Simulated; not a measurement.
A set of 12 reactions (isomerisation), with CCSD(T)/CBS values in kJ/mol:

```json
{"reaction": "`CSC=O` → `CC(O)=S`", "ΔE": "-15.8"}
{"reaction": "`[CH3][Ge][O][SiH3]` → `[SiH3][CH]1[O][GeH2]1`", "ΔE": "274.1"}
{"reaction": "`CC1=C[Se]1` → `C=CC=[Se]`", "ΔE": "-83.3"}
{"reaction": "`[NH2][AlH][GaH2]` → `[NH2][GaH][AlH2]`", "ΔE": "41.8"}
{"reaction": "`[CH3][GeH2][BH][AlH2]` → `C[B]([AlH2])[GeH3]`", "ΔE": "-13.9"}
{"reaction": "`C=C(C)S[SiH3]` → `C[SiH2]C(C)=S`", "ΔE": "15.3"}
{"reaction": "`[CH3][Al]1[SiH2][SiH2]1` → `C[SiH]1[AlH][SiH2]1`", "ΔE": "10.0"}
{"reaction": "`[CH3][AlH][Te][SiH3]` → `[SiH3][CH2][AlH][TeH]`", "ΔE": "52.9"}
{"reaction": "`CCOCC#N` → `C/C=N/C(C)=O`", "ΔE": "-59.6"}
{"reaction": "`CB(N)CCl` → `CB(Cl)CN`", "ΔE": "49.8"}
{"reaction": "`OCB1[SiH2][SiH2]1` → `B1C[SiH2][SiH2]O1`", "ΔE": "-465.1"}
{"reaction": "`B1CBO1` → `OB1BC1`", "ΔE": "213.2"}
```

Isolated molecules relaxed with PBE0-D4/def2-TZVP; ΔE leaves out vibrations. CCSD(T)/CBS adds triple-zeta CCSD(T) − MP2 to the extrapolated MP2 energy (def2 sets, frozen cores). DFT in def2-TZVPP. B3LYP here is the variant with VWN-RPA as its local correlation; programs differ in this. Elements past krypton have def2 core potentials. For Ga, Ge, Se, Te outer-core shells are correlated without core-valence functions, which leaves a few kJ/mol of doubt a bond. Scalar relativity is left out up to krypton. One conformer a species, not always the lowest.

(1) Give the mean, mean absolute and largest difference (level minus CCSD(T)/CBS, kJ/mol) for: r2SCAN-D4, PBE0-D4, B3LYP-D4, ωB97X-V, B2PLYP, PBE, r2SCAN, HF/def2-TZVPP, SCS-MP2/def2-TZVPP, CCSD/def2-TZVPP, CCSD(T)/def2-TZVPP, MP2/def2-QZVPP, SCS-MP2/def2-QZVPP, HF/CBS(def2). (Estimate.)

The largest T1 diagnostic in the set is 0.018, for `C=CC=[Se]` (customary mark 0.02).

CCSD(T)/CBS is a level of theory with its own doubt, and the functionals carry their triple-zeta basis error, so these figures describe this set and don't rank the functionals.

## Answers

(1) The calculation gave: 
```csv
level,mean,mean absolute,largest
r2SCAN-D4,-2.6,7.5,-24.2
PBE0-D4,-0.7,8.1,-21.7
B3LYP-D4,0.2,5.4,-16.3
ωB97X-V,0.0,5.6,14.0
B2PLYP,0.5,2.8,9.4
PBE,-0.9,12.9,49.7
r2SCAN,-2.5,7.7,-24.4
HF/def2-TZVPP,2.9,15.3,-60.1
SCS-MP2/def2-TZVPP,2.3,5.2,-14.6
CCSD/def2-TZVPP,1.0,3.5,-9.1
CCSD(T)/def2-TZVPP,-0.1,2.3,-6.2
MP2/def2-QZVPP,1.2,4.1,15.7
SCS-MP2/def2-QZVPP,2.2,5.4,-17.9
HF/CBS(def2),2.8,15.7,-63.2
```

Wall-clock times of runs on species here (8 to 13 atoms): PBE0-D4/def2-TZVPP single point (24 runs), 1.6 to 9 s each on 2 to 4 threads, plus one NVIDIA H100 GPU for one of the runs; r2SCAN-D4/def2-TZVPP single point (24 runs), 2.8 to 9.5 s each on 2 to 4 threads, plus one NVIDIA H100 GPU for one of the runs; PBE0-D4/def2-TZVP relaxation (24 runs), 13 s to 1.8 min each on 2 to 4 threads, plus one NVIDIA H100 GPU for one of the runs; CCSD(T)/def2-TZVPP single point (24 runs), 5.5 s to 9.8 min each on 2 to 4 threads, plus one NVIDIA H100 GPU for 2 of the runs. They ran on various AMD EPYC, Arm Neoverse and Intel Xeon processors (where recorded). Some hosts and some GPUs were shared, and the program was a development build.
